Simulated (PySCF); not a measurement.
**Successive ionisation energies of polonium**

Calculated with PySCF 2.14, two-component X2C-1e (Gaussian nucleus, no Breit or QED terms), each ion in its own even-tempered basis; GMP2 freezes the deep shells of the larger ions and drops the highest virtual spinors; eV.

```tsv
ion	configuration	GHF (spin-free)	GHF (screened spin-orbit)	GMP2 (screened spin-orbit)	NIST	kind
Po⁶²⁺	[Ar] 3d4	6792.9	6861.1	6862.0	6856 ± 15	theoretical
Po⁶³⁺	[Ar] 3d3	6955.3	7020.5	7021.3	7015 ± 19	theoretical
Po⁶⁴⁺	[Ar] 3d2	7118.9	7195.4	7195.2	7191 ± 24	theoretical
Po⁶⁵⁺	[Ar] 3d1	7273.9	7357.6	7357.2	7350 ± 30	theoretical
Po⁶⁶⁺	[Ar]	7993.6	7811.0	7812.0	7810 ± 40	theoretical
Po⁶⁷⁺	[Ne] 3s2 3p5	8131.8	7951.7	7952.9	7950 ± 40	theoretical
Po⁶⁸⁺	[Ne] 3s2 3p4	8270.8	8105.9	8106.5	8100 ± 50	theoretical
Po⁶⁹⁺	[Ne] 3s2 3p3	8457.3	8248.8	8249.5	8240 ± 50	theoretical
Po⁷⁰⁺	[Ne] 3s2 3p2	8598.1	9063.3	9065.2	9050 ± 60	theoretical
Po⁷¹⁺	[Ne] 3s2 3p1	8740.5	9231.1	9231.0	9220 ± 60	theoretical
Po⁷²⁺	[Ne] 3s2	9561.0	9559.6	9563.5	9550 ± 70	theoretical
Po⁷³⁺	[Ne] 3s1	9718.7	9717.2	9718.1	9710 ± 90	theoretical
```
